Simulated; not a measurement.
C$_{3}$H$_{2}$FI (`FCC#CI`). Charge 0, multiplicity 1. I takes the def2 core potential. Geometry: relaxed with PBE0-D4/def2-TZVP.

```xyz
7

F     1.499   -1.301    0.330
C     0.327   -0.697    0.739
C    -0.148    0.259   -0.243
C    -0.557    1.056   -1.047
I    -1.220    2.361   -2.371
H    -0.420   -1.481    0.898
H     0.519   -0.197    1.694
```

Task: What is the dipole moment at B3LYP/def2-TZVPP? (Estimate.)

Result: Computed: 1.79 D, with components (-1.52, 0.84, 0.44) D in this frame, pointing from negative to positive charge.

Task: And with PBE, r2SCAN, ωB97M-V? (Estimate.)

Result: The calculation gave: PBE 1.69 D, r2SCAN 1.72 D, ωB97M-V 1.73 D.

Task: Give the Mulliken charges with B3LYP, PBE, r2SCAN in def2-TZVPP. (Estimate.)

Result: The calculation gave: 
| atom | B3LYP | PBE | r2SCAN |
| --- | --- | --- | --- |
| F1 | -0.23 | -0.19 | -0.23 |
| C2 | 0.01 | -0.06 | 0.04 |
| C3 | -0.20 | -0.22 | -0.29 |
| C4 | -0.01 | 0.06 | 0.16 |
| I5 | 0.22 | 0.19 | 0.19 |
| H6 | 0.10 | 0.10 | 0.07 |
| H7 | 0.10 | 0.10 | 0.07 |

B3LYP here is the variant with VWN-RPA as its local correlation; programs differ in this.

Wall-clock times of runs on this molecule (7 atoms): PBE0-D4/def2-TZVPP single point, 2.2 s; B97M-V/def2-TZVPP single point, 7.5 s; wB97M-V/def2-TZVPP single point, 9 s; PBE0-D4/def2-TZVP relaxation, 22 s; PBE0-D4/def2-TZVP vibrational analysis, 83 s. They ran on 4 threads (processor not recorded). The program was a development build.
